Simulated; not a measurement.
Exchange energies: the exact (Fock) value of the Kohn-Sham orbitals and density-functional approximations, as 100 (|E| - |E exact|)/|E exact|, negative where the magnitude is too small. Species: At2+ [Hg] 6p3; Ru3+ [Kr] 4d5; He [He]; Al3+ [Ne]; Sc3+ [Ar]. All-electron calculation, non-relativistic Kohn-Sham, LDA (Slater exchange, Perdew-Wang correlation), spin-polarised, spherical densities, point nucleus. Program: a radial shooting solver on a logarithmic mesh with Libxc functionals. Every spin shell is full or empty, so the densities are truly spherical. Functionals are evaluated on that one density, not self-consistently.

functional           At2+      Ru3+         He      Al3+      Sc3+
exact (hartree)  -379.676  -128.267  -0.997931  -17.3661  -37.2539
LDA                 -3.73     -5.16     -13.65     -8.60     -7.33
PBE                 -0.37     -0.46      -0.84     -0.63     -0.55
RPBE                -0.25     -0.24      +0.90     +0.06     -0.08
PW91                +0.02     -0.04      -0.53     -0.21     -0.12
PW86                -0.44     -0.15      +1.09     +0.51     +0.35
OPTX                +1.94     +1.07      +0.31     +0.01     +0.19
AM05                -3.54     -4.77     -10.39     -7.36     -6.49
SOGGA               -1.79     -2.42      -5.58     -3.80     -3.31
EV93                -0.56     -0.22      +5.31     +1.56     +0.78
revTPSS             -0.92     -0.91      +0.56     -0.31     -0.58
SCAN                +0.03     +0.19      +0.66     +0.35     +0.30
r2SCAN              -0.21     -0.09      +0.66     +0.14     +0.01
MS2                 -0.69     -0.55      +0.88     +0.19     -0.03
TASK                -1.79     -2.30      +0.66     -2.47     -2.87

Time and hardware: 5 timed runs behind this took 0.06 to 0.28 s of wall time each (median 0.11 s), on one thread (processor not recorded).
